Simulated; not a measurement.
Species: Ni I. Configuration: [Ne] 3s2 3p5 3d8 4s2 5s1 (not the ground configuration).

All-electron calculation, Dirac Kohn-Sham, LDA (Slater exchange, Perdew-Wang correlation), spin-unpolarised, spherical densities, point nucleus; open shells fill j = l - 1/2 first. Program: a radial shooting solver on a logarithmic mesh with Libxc functionals.

Energy parts (Ry):
| part | energy |
|---|---|
| total | -3030.64680 |
| kinetic | 3078.52551 |
| electron-nucleus | -7263.47442 |
| Hartree | 1274.55967 |
| exchange-correlation | -120.25757 |

Orbitals (lengths in bohr, moments of r in powers of bohr):
orbital  occ.  eigenvalue (Ry)     <r^2>      <r>  small-component weight
1s1/2       2        -603.4713  0.003946  0.05417                1.02e-02
2s1/2       2        -73.06582   0.07098   0.2451                1.90e-03
2p1/2       2        -63.98209   0.05589   0.2132                1.89e-03
2p3/2       4        -62.69760   0.05747   0.2164                1.86e-03
3s1/2       2         -9.07600    0.6257   0.7362                4.27e-04
3p1/2       2         -6.29081    0.6869   0.7633                3.85e-04
3p3/2       3         -6.12395    0.7045   0.7731                3.77e-04
3d3/2       4         -1.55076     1.085   0.9157                2.64e-04
3d5/2       4         -1.53106     1.097   0.9207                2.61e-04
4s1/2       2         -0.83714     6.698    2.413                5.04e-05
5s1/2       1         -0.12151     63.33    7.501                6.22e-06

The highest occupied level is 5s1/2 at -1.653 eV. The density falls to 0.001 e/bohr^3 at r = 4.07 bohr.

Cost: the calculation behind this took 0.12 s on one thread (processor not recorded).
